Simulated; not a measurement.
A set of 12 reactions (hydrogenolysis), with CCSD(T)/CBS values in kJ/mol:

```tsv
reaction	ΔE
`B[As](N)[GaH2]` + H₂ → `B[AsH]N` + `[GaH3]`	79.4
`CSC(N)N` + H₂ → `CSCN` + NH₃	-81.5
`Cc1cccc(O)c1C` + H₂ → `Cc1ccccc1O` + CH₄	-62.9
`C#COC(=O)C=C` + H₂ → `C#COC=O` + `C=C`	-18.9
`CB(F)C[SiH3]` + H₂ → `FBC[SiH3]` + CH₄	-13.8
`C[Si](C)(C)[AlH2]` + H₂ → `C[SiH](C)[AlH2]` + CH₄	-29.1
`F[SiH](Br)Br` + H₂ → `Br[SiH2]Br` + H–F	117.1
`C=C1O[SiH]1OC` + H₂ → `C=C1O[SiH2]1` + CH₃OH	92.2
`N[SiH]([SiH3])[InH2]` + H₂ → `[SiH3][SiH2][InH2]` + NH₃	2.3
`C=N[CH](O)[GeH3]` + H₂ → `O[CH2][GeH3]` + `C=N`	-48.0
`C[C](=S)[ZnH]` + H₂ → `CC=S` + `[ZnH2]`	-15.0
`F[C@@H]1CO[C@@H](F)C1` + H₂ → `FC1CCOC1` + H–F	-57.4
```

Isolated molecules relaxed with PBE0-D4/def2-TZVP; ΔE leaves out vibrations. CCSD(T)/CBS adds triple-zeta CCSD(T) − MP2 to the extrapolated MP2 energy (def2 sets, frozen cores). This one scheme is used for every species. Functionals use def2-TZVPP. B3LYP here is the variant with VWN-RPA as its local correlation; programs differ in this. def2 core potentials past Kr. For As, Br, Ga, Ge, In outer-core shells are correlated without core-valence functions, which leaves a few kJ/mol of doubt a bond. Scalar relativity is left out up to krypton. One conformer a species, not always the lowest.

(1) Give the mean, mean absolute and largest difference (level minus CCSD(T)/CBS, kJ/mol) for: PBE-D4, PBE0-D4, B3LYP-D4, ωB97M-V, PBE, r2SCAN, PBE0, B3LYP, HF/def2-TZVPP, MP2/def2-TZVPP, SCS-MP2/def2-TZVPP, CCSD/def2-TZVPP, MP2/CBS(def2), CCSD/CBS(def2). (Estimate.)

The largest T1 diagnostic in the set is 0.019, for `C[C](=S)[ZnH]` (customary mark 0.02).

CCSD(T)/CBS is a level of theory with its own doubt, and the functionals carry their triple-zeta basis error, so these figures describe this set and don't rank the functionals.

Results:

(1) Computed: 
```json
{"level": "PBE-D4", "mean": "4.1", "mean absolute": "5.7", "largest": "13.9"}
{"level": "PBE0-D4", "mean": "-0.6", "mean absolute": "3.6", "largest": "-7.6"}
{"level": "B3LYP-D4", "mean": "0.4", "mean absolute": "4.1", "largest": "11.2"}
{"level": "ωB97M-V", "mean": "-0.2", "mean absolute": "3.5", "largest": "12.5"}
{"level": "PBE", "mean": "-1.7", "mean absolute": "5.0", "largest": "-13.4"}
{"level": "r2SCAN", "mean": "3.7", "mean absolute": "4.7", "largest": "17.1"}
{"level": "PBE0", "mean": "-5.7", "mean absolute": "6.6", "largest": "-12.8"}
{"level": "B3LYP", "mean": "-8.7", "mean absolute": "10.4", "largest": "-17.5"}
{"level": "HF/def2-TZVPP", "mean": "-21.7", "mean absolute": "22.2", "largest": "-52.0"}
{"level": "MP2/def2-TZVPP", "mean": "3.6", "mean absolute": "4.0", "largest": "7.0"}
{"level": "SCS-MP2/def2-TZVPP", "mean": "-1.9", "mean absolute": "2.6", "largest": "-6.7"}
{"level": "CCSD/def2-TZVPP", "mean": "-6.7", "mean absolute": "6.7", "largest": "-14.5"}
{"level": "MP2/CBS(def2)", "mean": "5.2", "mean absolute": "6.1", "largest": "11.8"}
{"level": "CCSD/CBS(def2)", "mean": "-5.1", "mean absolute": "5.1", "largest": "-9.7"}
```

Wall-clock times of runs on species here (2 to 19 atoms): PBE-D4/def2-TZVPP single point (33 runs), 0.1 to 7 s each on 2 to 4 threads, plus one NVIDIA H100 GPU for 2 of the runs; PBE0-D4/def2-TZVPP single point (33 runs), 0.05 to 9.5 s each on 2 to 4 threads, plus one NVIDIA H100 GPU for 2 of the runs; B97M-V/def2-TZVPP single point (32 runs), 0.15 to 16 s each on 2 to 4 threads, plus one NVIDIA H100 GPU for 2 of the runs; wB97M-V/def2-TZVPP single point (33 runs), 0.15 to 21 s each on 2 to 4 threads, plus one NVIDIA H100 GPU for 2 of the runs; CCSD(T)/def2-TZVPP single point (31 runs), 0.1 s to 26 min each on 2 to 4 threads, plus one NVIDIA H100 GPU for 3 of the runs; PBE0-D4/def2-TZVP vibrational analysis (30 runs), 0.15 s to 5.8 min each on 2 to 4 threads, plus one NVIDIA H100 GPU for one of the runs. They ran on various AMD EPYC, Arm Neoverse and Intel Xeon processors (where recorded). Some hosts and some GPUs were shared, so the times are rough. The program was a development build.
